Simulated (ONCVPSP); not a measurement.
Building the ONCV potential for radium (PBE, scalar-relativistic).

```
Element                 : radium
Generator               : ONCVPSP 4.0.1
Type                    : optimised norm-conserving Vanderbilt (ONCV)
Functional              : PBE
Relativity              : scalar-relativistic
Frozen core             : [Xe] 4f14 5d10
Valence charge          : 10
Reference configuration : 6s2 6p6 7s2
Partial waves           : 6s+7s: rc 2.65 bohr, ncon 4, nbas 7, qcut 4.9 1/bohr, 2 projectors; 6p: rc 2.55 bohr, ncon 4, nbas 8, qcut 4.3 1/bohr, 1 projector; d scattering state at 0.05 Ha: rc 2.50 bohr, ncon 4, nbas 7, qcut 4.2 1/bohr, local
Local potential         : the d channel
Core correction         : none
```

All-electron outer shells of the reference configuration (PBE, scalar-relativistic, ld1.x):

```
shell  level (eV)  outermost node (bohr)  outermost maximum (bohr)
   6s      -34.97                   0.86                      1.53
   6p      -16.58                   0.98                      1.84
   7s       -3.28                   2.00                      4.10
```

Results:

```
Cutoffs needed           : 7.9 Ha and 9.4 Ha (the cutoffs (Ha) at which the residual kinetic energy of the hardest occupied pseudo-wave falls to 1 and 0.1 mHa per electron)
Ghost test               : no bound ghost flagged; GHOST(+) flagged for s at 333.9 eV
Largest excitation error : +28 meV (all-electron minus pseudo) for 6s2 6p6 7s0 7p1, out of 4 test configurations
```

Generation and tests took about 3.1 s on one core of a shared server CPU.
